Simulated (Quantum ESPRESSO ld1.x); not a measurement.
The numbers below are computed, except where a source is named.
Question: The mean radii <r> (bohr) of the occupied orbitals of an atom or ion are listed with their occupations. Level of theory: scalar-relativistic Kohn-Sham, LDA (Slater exchange, VWN5 correlation), spin-polarised, spherical densities, point nucleus (ld1.x of Quantum ESPRESSO 7.5).

orbital  occ.      <r>
1s up       1  0.01299
1s down     1  0.01299
2s up       1  0.05423
2s down     1  0.05421
2p up       3  0.05091
2p down     3  0.05089
3s up       1   0.1343
3s down     1   0.1343
3p up       3   0.1369
3p down     3   0.1370
3d up       2   0.1226

Name the element and its charge. Open shells, if any, are filled with parallel spins first.

Answer: Z = 95, americium, charge +75: Am75+ in [Ar] 3d2. The 1s radius gives Z: for a bare nucleus <r> = (2 gamma + 1)/(2Z) with gamma = sqrt(1 - (Z/c)^2), 0.01285 bohr for Z = 95, and screening makes it slightly larger (0.01299 here). The occupations add up to 20, and the charge is Z minus that.

Cost: the run behind this took 0.89 s on one thread (processor not recorded).
